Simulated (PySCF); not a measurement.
# Quadrupole couplings in SMILES [CH3][Sn]([CH3])([CH3])[Cl], C₃H₉ClSn

Atoms are numbered as in `[CH3:1][Sn:2]([CH3:3])([CH3:4])[Cl:5]`. Hydrogens are named by the atom that carries them.

Calculated values (PySCF 2.14.0): field gradients with picture change, PBE/pcSseg-1 (x2c-TZVPall-2c with s functions decontracted on Sn), spin–orbit X2C-1e with SNSO screening, isolated molecule, finite nuclei, structure from PBE0-D3(BJ)/def2-SVP.

Quadrupole moments (barn): 35Cl -0.08165.

(1) Give Vzz, the asymmetry η and eQq/h.

(2) Where would the pure NQR of 35Cl at Cl5 lie?

(3) What do the heavy atoms' gradients become without picture change?

## Answers

(1) 
| nucleus | atoms | Vzz (au) | η | eQq/h (MHz) |
| --- | --- | --- | --- | --- |
| 35Cl | Cl5 | 2.077 | 0.00 | -39.8 |

(2) I = 3/2: ν = ½|eQq/h|(1 + η²/3)^½ = 20 MHz, an estimate for the free molecule; solids mostly lie some per cent lower.

(3) 
```json
{"atoms": "Sn2", "with picture change": "3.370", "without": "3.695"}
```

Vzz in au. Without picture change the untransformed operator acts on decoupled orbitals, whose amplitude near the nucleus is too large.

Run time: the PySCF run behind this (14 atoms in its input) needed 70 s on one thread of Intel Xeon Platinum 8488C, with a peak memory of 0.98 GiB. The host was shared with other jobs, which can slow a run.
